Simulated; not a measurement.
The gradient vanishes at this geometry of MoS2.

```xyz
3

S      0.0000     0.0000    -2.1796
Mo     0.0000     0.0000     0.0000
S      0.0000     0.0000     2.1796
```
Charge 0, spin multiplicity 1.

### Question
Minimum or saddle, according to PBE-D3(BJ)/def2-TZVP with def2 ECPs, restricted?

### Answer
Saddle of order 2, 175i, 175i cm⁻¹. Modes (cm⁻¹): 175i, 175i, 467, 524. The lowest imaginary mode moves mainly S1, S3, Mo2. Stepping along it and relaxing lowers the energy by 38.5 kcal/mol: the network is kept, and the end is a bent chain S–Mo–S (that point against this one: Mo–S 2.09 against 2.18 Å; sorted bond angles differing by up to 74°), and the point group is then C2v (minimum). The finite-difference Hessian keeps the D3 coordination weights fixed. Spin–orbit coupling is left out, which matters for heavy atoms. The multiplicity was held at 1; other spin states were not compared, and one may lie lower.
